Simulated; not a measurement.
Input (PBE0/STO-3G):

Input:
```yaml
crystal:
  periodic: [false, false, false]
  atoms:
    - {symbol: Sr, position_ang: [0.29501425, -0.11245517, -0.18468336]}
    - {symbol: F, position_ang: [-0.86562395, 1.63285047, -0.84768634]}
    - {symbol: F, position_ang: [-0.37999178, -1.15803974, 1.62746054]}
basis:
  gaussian:
    orbitals: STO-3G
hamiltonian:
  xc: {name: PBE0}
total_charge: -1
magnetization: {spin_polarized: true, initial_magnetization: 1}
```

Output:

```
Functional definition: PBE0
integrals: 0.01 GiB planned
352 factors; integrals over basis functions are off by at most 1.2e-4 eV
mean field: 0.15 GiB planned
mean field evaluation 1: about -89707.0039 eV, gradient 3.8e0 eV
mean field evaluation 2: about -89707.0325 eV, gradient 4.4e0 eV
mean field evaluation 4: about -89707.2643 eV, gradient 1.7e-1 eV
mean field evaluation 8: about -89707.2813 eV, gradient 1.5e-3 eV
mean field -89707.28131856 eV, -3296.6817826780 hartree, gradient 6.3e-5 eV, S^2 0.757324; 0 other end points of the search recorded, 0 dependent functions left out
reference -89707.28133369 eV, -3296.6817832339 hartree; 29, 28 occupied and 3, 4 virtual orbitals, 352 factors
Total energy: -89707.28133369 eV, -3296.6817832339 hartree
```
